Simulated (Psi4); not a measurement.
spiropentane (C5H8), singlet, at a GFN2-xTB geometry. Base run: B3LYP/STO-3G (Psi4).

Geometry (Å):
```xyz
13

C      0.0000     0.0000     0.0000
C     -0.0018     0.7571     1.2695
C     -0.0072    -0.7569     1.2696
C      0.7615    -0.0028    -1.2669
C     -0.7525     0.0026    -1.2723
H     -0.9057     1.2698     1.5665
H      0.9035     1.2633     1.5730
H     -0.9147    -1.2631     1.5667
H      0.8944    -1.2695     1.5731
H      1.2688    -0.9092    -1.5652
H      1.2752     0.8999    -1.5653
H     -1.2640    -0.9002    -1.5743
H     -1.2576     0.9090    -1.5744
```
Charge 0, spin multiplicity 1.
All else is at Psi4's defaults (density fitting; Cartesian or spherical functions as each basis is defined).

The base run was repeated with changes; each row names its change, and settings that it needs were set with it.

```csv
change,basis functions,E (Eh),core-seconds (rough)
base,33,-192.90972,8
basis = 6-31G,[?],[?],9
basis = def2-SV(P),86,-195.11389,10
basis = 6-31G*,91,-195.27096,10
basis = cc-pVDZ,110,-195.27608,10
basis = 6-31+G*,[?],[?],10
basis = 6-311G**,138,-195.32362,20
basis = aug-pcseg-1,187,-195.24326,40
basis = aug-cc-pVDZ,187,-195.29043,40
basis = def2-TZVP,203,-195.34655,40
basis = def2-TZVPD,257,-195.34699,70
basis = cc-pVTZ,[?],[?],60
basis = def2-TZVPP,[?],[?],60
```

Task: Complete the blanks.

Result: 
- basis = 6-31G, basis functions: 61
- basis = 6-31G, E (Eh): -195.21546
- basis = 6-31+G*, basis functions: 111
- basis = 6-31+G*, E (Eh): -195.27813
- basis = cc-pVTZ, basis functions: 262
- basis = cc-pVTZ, E (Eh): -195.34417
- basis = def2-TZVPP, basis functions: 267
- basis = def2-TZVPP, E (Eh): -195.34965

Totals compare only among sets that treat the same electrons; sets with core potentials leave the core out.
